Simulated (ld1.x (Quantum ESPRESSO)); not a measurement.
# Transferability test, TM potential for iridium (Ir)

```
Element                 : iridium (Ir)
Generator               : ld1.x (Quantum ESPRESSO) 7.5
Type                    : norm-conserving Troullier–Martins (Kleinman–Bylander form)
Functional              : PBE
Relativity              : scalar-relativistic
Frozen core             : [Kr] 4d10
Valence charge          : 31
Reference configuration : 4f14 5s2 5p6 5d7 6s2 6p0
Partial waves           : 5s (bound): rc 1.50 bohr; 5d (bound): rc 1.95 bohr; 4f (bound): rc 0.85 bohr; 5p (bound): rc 1.00 bohr
Local potential         : the p channel
Core correction         : Bessel-smoothed model core inside 0.80 bohr
```

Occupied shells without a wave of their own: 6s. They enter only through the test configuration that unscreens the potential, and ld1.x also counts them in the model core charge.

Energies are relative to the spin-unpolarised reference configuration 4f14 5s2 5p6 5d7 6s2 6p0; without spin polarisation the order of configurations can differ from experiment. The frozen-core shift is the all-electron ΔE with the core orbitals held at their reference shape minus the fully relaxed ΔE.

ld1.x takes every shell without a wave as core, so the model core holds the 6s electrons as well and exchange and correlation see them twice. This cancels in the reference configuration, but the file is broken for other ones, and its errors say nothing about a proper core correction.

```csv
valence configuration,charge,ΔE all-electron (eV),error AE − PS (meV),frozen-core shift (meV)
4f14 5s2 5p6 5d7 6s1 6p0,+1,9.879,-1035,n/a
4f14 5s2 5p6 5d7 6s0 6p0,+2,27.348,-2661,+9.1
4f14 5s2 5p6 5d6 6s0 6p0,+3,57.889,-3667,+11
4f13 5s2 5p6 5d8 6s2 6p0,0,59.812,-689,+201
4f14 5s2 5p6 5d7 6s1 6p1,0,5.315,-835,+1.4
4f14 5s2 5p6 5d6 6s2 6p1,0,7.160,+18,-4.4
4f14 5s2 5p6 5d8 6s0 6p0,+1,8.633,-1828,+9.5
```

A variational frozen-core shift is positive and of second order in the change. This column holds negative values, so the frozen-core run of ld1.x carries numerical noise or an error of first order here, and the column gives no more than the rough size of the effect.

A Bessel basis up to 400 Ry misses an occupied level by 0.07 Ry, so cutoffs and ghosts were not judged. The potential misses its own reference levels by up to 0.8 eV.

Time and hardware: the calculation behind this took 3.9 s of wall time on one thread (processor not recorded).
